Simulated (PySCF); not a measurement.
Job file and geometry (Å, from GFN2-xTB) of an NMR shielding run on SMILES C[NH][GaH2-][N+]#C[C@@H](C)C=O, C₅H₁₁GaN₂O, GIAO PBE0/pcSseg-1 NMR shielding, non-relativistic, gas phase in PySCF 2.14.0, density-fitted response routines; density fitting, a coarse starting grid and PySCF grid level 2 are the driver's defaults:

```
$ OMP_NUM_THREADS=1 python probes_run.py task.json out

{"job": {"kind": "nmr", "xc": "PBE0", "basis": "pcSseg-1"}, "charge": 0, "multiplicity": 1}
C      2.055473     0.591859    -1.021748
N      2.528390     0.232674     0.301876
Ga     1.848258     0.919938     1.860621
N     -0.030420     0.081156     1.691457
C     -0.814087    -0.354193     0.969122
C     -1.759544    -0.874799     0.028694
C     -2.775913     0.198136    -0.375006
C     -0.983061    -1.406873    -1.187443
O     -1.245842    -1.118359    -2.313464
H      2.881442     0.763636    -1.718748
H      1.403237    -0.183479    -1.456752
H      1.472103     1.513451    -0.943970
H      3.192322    -0.532197     0.252395
H      2.369675     0.282439     3.148750
H      1.353000     2.372897     1.770702
H     -2.267090    -1.738567     0.480849
H     -2.260807     1.075781    -0.757400
H     -3.387021     0.487680     0.475149
H     -3.413515    -0.196903    -1.161361
H     -0.171748    -2.103598    -0.914635
```

Question: Write the output of this run.

Answer: 
```
coarse grid: 75928 points
cycle   1  E = -2305.5050372811  dE =  5.843e-01  |g| = 1.300e+00  |ddm| = 4.050e+00
cycle   2  E = -2304.6814178486  dE =  8.236e-01  |g| = 2.388e+00  |ddm| = 2.906e+00
cycle   3  E = -2305.7144620548  dE = -1.033e+00  |g| = 4.459e-01  |ddm| = 2.426e+00
cycle   4  E = -2305.7462506478  dE = -3.179e-02  |g| = 1.435e-01  |ddm| = 3.531e-01
cycle   5  E = -2305.7482117916  dE = -1.961e-03  |g| = 8.178e-02  |ddm| = 1.294e-01
cycle   6  E = -2305.7496142114  dE = -1.402e-03  |g| = 1.501e-02  |ddm| = 5.544e-02
cycle   7  E = -2305.7496515436  dE = -3.733e-05  |g| = 6.096e-03  |ddm| = 1.355e-02
cycle   8  E = -2305.7496583944  dE = -6.851e-06  |g| = 1.589e-03  |ddm| = 5.392e-03
final grid: 161616 points
cycle   9  E = -2305.7496344155  dE =  8.292e-07  |g| = 2.702e-03  |ddm| = 4.370e-03
cycle  10  E = -2305.7496307167  dE =  3.699e-06  |g| = 4.963e-03  |ddm| = 5.804e-03
cycle  11  E = -2305.7496358569  dE = -5.140e-06  |g| = 7.049e-04  |ddm| = 3.744e-03
cycle  12  E = -2305.7496359600  dE = -1.031e-07  |g| = 8.014e-05  |ddm| = 4.367e-04
cycle  13  E = -2305.7496359613  dE = -1.379e-09  |g| = 1.588e-05  |ddm| = 7.466e-05
cycle  14  E = -2305.7496359614  dE = -3.820e-11  |g| = 8.276e-06  |ddm| = 1.699e-05
converged SCF energy = -2305.7496359614

GIAO shielding tensors (ppm)
atom      isotropic    diamagn.    paramagn.     s11        s22        s33       span
  0 C      147.528     248.447    -100.919    122.468    136.648    183.469     61.001
  1 N      230.072     323.434     -93.361    209.503    228.961    251.754     42.250
  2 Ga    1464.327    2639.591   -1175.264   1333.820   1497.965   1561.197    227.377
  3 N        1.917     340.092    -338.174   -160.421   -135.615    301.788    462.209
  4 C       52.545     272.833    -220.288    -55.197    -39.619    252.451    307.648
  5 C      147.314     256.547    -109.233    125.717    147.167    169.058     43.341
  6 C      174.414     245.818     -71.405    167.769    171.582    183.889     16.120
  7 C       -6.789     251.222    -258.011   -104.212     -9.689     93.536    197.748
  8 O     -355.576     397.340    -752.916   -990.486   -458.854    382.613   1373.100
  9 H       28.287      29.215      -0.928     22.843     26.314     35.705     12.862
 10 H       28.971      34.739      -5.767     23.272     27.613     36.029     12.757
 11 H       29.128      32.934      -3.806     26.490     26.678     34.216      7.726
 12 H       31.310      32.926      -1.617     22.373     30.210     41.345     18.972
 13 H       27.791      29.287      -1.496     21.228     22.652     39.493     18.265
 14 H       27.530      30.028      -2.498     21.045     23.571     37.975     16.931
 15 H       28.345      29.736      -1.391     23.530     27.918     33.586     10.056
 16 H       30.149      30.596      -0.446     26.073     29.027     35.348      9.275
 17 H       30.269      28.165       2.105     25.899     28.274     36.635     10.737
 18 H       29.866      28.349       1.518     25.271     27.170     37.157     11.886
 19 H       21.711      30.999      -9.287     19.342     21.451     24.340      4.998
```

Relativistic effects, spin–orbit coupling among them, are left out; they matter for Ga and for the light atoms bonded to it.

Size and cost of the density-fitted run: 232 basis functions, 2.1 min wall time on 1 thread of an Arm Neoverse N1, shared host; peak memory 1 GiB.
